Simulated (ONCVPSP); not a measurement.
**protactinium ONCV: all-electron and pseudo phase curves**

ONCVPSP 4.0.1 input, shortened (lines: element, Z, core and valence counts, functional; n l f; lmax; l rc ep ncon nbas qcut; lloc lpopt rc5 dvloc0; l nproj debl; icmod fcfact rcfact), LDA (Perdew-Zunger), fully relativistic:

```
  Pa 91.00   12    6        3      upf
    1    0    2.00
    2    0    2.00
    2    1    6.00
    3    0    2.00
    3    1    6.00
    3    2   10.00
    4    0    2.00
    4    1    6.00
    4    2   10.00
    4    3   14.00
    5    0    2.00
    5    1    6.00
    5    2   10.00
    5    3    2.00
    6    0    2.00
    6    1    6.00
    6    2    1.00
    7    0    2.00
    3
    0    2.55    0.00    4    9    4.80
    1    2.05    0.00    4    8    3.60
    2    1.40    0.00    4    8   10.80
    3    1.60    0.00    4    9   12.80
    4    5    1.20    1.00
    0    3    2.50
    1    2    2.40
    2    2    2.90
    3    2    1.70
    3    1.75    1.35
```

Open shells are filled in proportion to 2j + 1.

The phase is arctan(r·R′/R) of the radial function R(r), unwrapped; energies in Ha, scanned from -5 to 5 Ha. A pole is an energy at which the radial function vanishes at the test radius. The pseudo phase is shifted by a multiple of π to meet the all-electron one at the reference energy, and phase errors are pseudo minus all-electron; the curves can meet again beyond the range given. Levels narrower than the energy grid can be missing from the lists of poles. Where the grid stepped over a known ghost or core level, its pole and its step of π were put in at the level’s energy.

A narrow feature of the pseudo curve, probably an extra level, lies near 0.12 Ha in the p3/2 channel; the grid steps over it, so the window and error are not given (n/a).

Task: For each channel, where are the poles, and over which energies does the pseudopotential scatter like the atom?

Result:

| channel | radius (bohr) | reference energy (Ha) | poles, all-electron | poles, pseudo | unbroken range about the reference energy with phases within 0.05 rad | phase error 1 Ha above the reference energy (rad) |
| --- | --- | --- | --- | --- | --- | --- |
| s | 2.59 | -0.16 | -1.54, 2.53 | -2.90, -1.54, 2.53 | -2.9 to 4.8 | -0.000 |
| p3/2 | 2.08 | -0.75 | 0.63 | 0.64 | n/a | n/a |
| p1/2 | 2.08 | -1.05 | -0.13 | -0.13 | below 2.6 | -0.001 |
| d5/2 | 1.42 | -0.09 | -2.48 | -2.48 | the whole range | +0.000 |
| d3/2 | 1.42 | -0.10 | -2.87 | -2.87 | the whole range | +0.000 |
| f7/2 | 1.63 | -0.08 | 1.15 | 1.15 | the whole range | -0.000 |
| f5/2 | 1.63 | -0.10 | 1.07 | 1.07 | the whole range | -0.000 |

Note: ghosts flagged at negative energy: s at -78.9 eV; GHOST(+) flagged for p3/2 at 4.4 eV, p1/2 at 40.8 eV. A true bound ghost makes a file unfit for plane-wave use.

Phases in the d5/2 channel:

| E (Ha) | all-electron | pseudo |
| --- | --- | --- |
| -4.96 | 0.893 | 0.893 |
| -4.48 | 0.493 | 0.493 |
| -4.00 | -0.461 | -0.461 |
| -3.52 | -1.162 | -1.162 |
| -3.04 | -1.427 | -1.427 |
| -2.56 | -1.556 | -1.556 |
| -2.08 | -1.637 | -1.637 |
| -1.60 | -1.699 | -1.699 |
| -1.12 | -1.754 | -1.754 |
| -0.64 | -1.808 | -1.808 |
| -0.16 | -1.868 | -1.868 |
| 0.32 | -1.941 | -1.941 |
| 0.80 | -2.037 | -2.037 |
| 1.28 | -2.176 | -2.176 |
| 1.76 | -2.396 | -2.396 |
| 2.24 | -2.755 | -2.756 |
| 2.72 | -3.261 | -3.263 |
| 3.20 | -3.731 | -3.733 |
| 3.68 | -4.038 | -4.040 |
| 4.16 | -4.224 | -4.226 |
| 4.64 | -4.342 | -4.343 |

Time and hardware: the ONCVPSP run behind this took 7.3 s of wall time on one thread (processor not recorded).
